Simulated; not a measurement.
Reactions of FH$_{2}$MoNS$_{2}$, SMILES `[NH2][Mo]([F])(=[S])=[S]`.

Computed with an electronic-structure code on PBE0-D4/def2-TZVP structures; ΔE is electronic, products minus reactants. CBS: MP2 limit from def2 TZ/QZ plus the TZ coupled-cluster correction, frozen cores. This one scheme is used for every species. def2 core potentials past Kr. For Mo outer-core shells are correlated without core-valence functions, which leaves a few kJ/mol of doubt a bond. One conformer a species, not always the lowest.

| reaction | HF/CBS(def2) (kJ/mol) | CCSD(T)/CBS(def2) (kJ/mol) |
| --- | --- | --- |
| `[NH2][Mo]([F])(=[S])=[S]` + HCl → `[NH2][Mo](=[S])(=[S])[Cl]` + H–F | -6 | -26 |
| `[NH2][Mo]([F])(=[S])=[S]` + NH₃ → `[NH2][Mo]([NH2])(=[S])=[S]` + H–F | 64 | 49 |
| `[NH2][Mo]([F])(=[S])=[S]` + CH₄ → `[CH3][Mo]([F])(=[S])=[S]` + NH₃ | 82 | 82 |
| `[NH2][Mo]([F])(=[S])=[S]` + H₂O → `[OH][Mo]([F])(=[S])=[S]` + NH₃ | -15 | -7 |
| `[NH2][Mo]([F])(=[S])=[S]` + HCl → `[F][Mo](=[S])(=[S])[Cl]` + NH₃ | -41 | -46 |
| `[NH2][Mo]([F])(=[S])=[S]` + H₂O → `[NH2][Mo]([OH])(=[S])=[S]` + H–F | 35 | 27 |
| `[NH2][Mo]([F])(=[S])=[S]` + H–F → `[F][Mo]([F])(=[S])=[S]` + NH₃ | -35 | -20 |

Largest T1 diagnostic: 0.025, for `[CH3][Mo]([F])(=[S])=[S]`, so its coupled-cluster energy is less sure.

Wall times of runs on species here (2 to 9 atoms): PBE0-D4/def2-TZVP relaxation (13 runs), 0.65 to 37 s each; PBE0-D4/def2-TZVP vibrational analysis (13 runs), 0.8 s to 2.7 min each. They ran on 2 to 4 threads of various AMD EPYC, Arm Neoverse and Intel Xeon processors (where recorded). Some hosts were shared, so the times are rough. The program was a development build.
